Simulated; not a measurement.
Species: C2HBF, SMILES `C#C[B-]F` (charge -1, multiplicity 1).

Problem. Give a relaxed geometry from B3LYP-D3(BJ)/def2-SVPD.

Solution. This is not unique; one that fits is the end point of this relaxation (other conformers can exist; outside a Z-matrix the atoms follow the SMILES, hydrogens last).
Z-matrix (Å, degrees):
```
C
C 1 1.2344
H 2 1.0733 1 170.40
B 1 1.5679 2 169.13 3 0.12
F 4 1.3924 1 110.83 2 179.66
```
